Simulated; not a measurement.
Reaction (ligand exchange at the Si–C bond): `[SiH3]C[O][ZnH]` + `N=C(O)CO` → `OC/C(O)=N\[SiH3]` + `C[O][ZnH]`

Computed with an electronic-structure code on PBE0-D4/def2-TZVP structures; ΔE is electronic, products minus reactants. CCSD(T)/CBS adds triple-zeta CCSD(T) − MP2 to the extrapolated MP2 energy (def2 sets, frozen cores). DFT in def2-TZVPP. B3LYP here is the variant with VWN-RPA as its local correlation; programs differ in this. Scalar relativity is left out up to krypton. Each species was taken in one conformer, which may not be the lowest.

Is it downhill or uphill in electronic energy at CCSD(T)/CBS, and by how much? (Estimate.)

Computed: Downhill: ΔE = -14.6 kcal/mol.

What do these levels give: PBE-D4, r2SCAN-D4, PBE0-D4, ωB97M-V, B2PLYP, r2SCAN, PBE0, B3LYP, MP2/def2-TZVPP, CCSD(T)/def2-TZVPP, MP2/def2-QZVPP, SCS-MP2/def2-QZVPP? (Best estimate.)

The calculation gave: PBE-D4 -13.1, r2SCAN-D4 -14.8, PBE0-D4 -14.1, ωB97M-V -14.8, B2PLYP -15.8, r2SCAN -14.7, PBE0 -13.9, B3LYP -15.4, MP2/def2-TZVPP -16.3, CCSD(T)/def2-TZVPP -14.7, MP2/def2-QZVPP -16.3, SCS-MP2/def2-QZVPP -16.3 kcal/mol.

Largest T1 diagnostic among the species: 0.017.

From PBE to PBE0 (25 % exact exchange), in def2-TZVPP and without D4, ΔE moves by −1.0 kcal/mol. In def2-TZVPP, CCSD(T) changes the Hartree–Fock value by +3.7 kcal/mol (the triples alone add +0.4 kcal/mol) and MP2 by +2.0 kcal/mol.

Wall-clock times of runs on species here (7 to 13 atoms): PBE-D4/def2-TZVPP single point (4 runs), 1.8 to 7 s each on 2 to 4 threads, plus one NVIDIA H100 GPU for one of the runs; PBE0-D4/def2-TZVP vibrational analysis, 59 s on 2 threads. They ran on AMD EPYC 7R13 or Arm Neoverse V1. The hosts and some GPUs were shared, so the times are rough. The program was a development build.
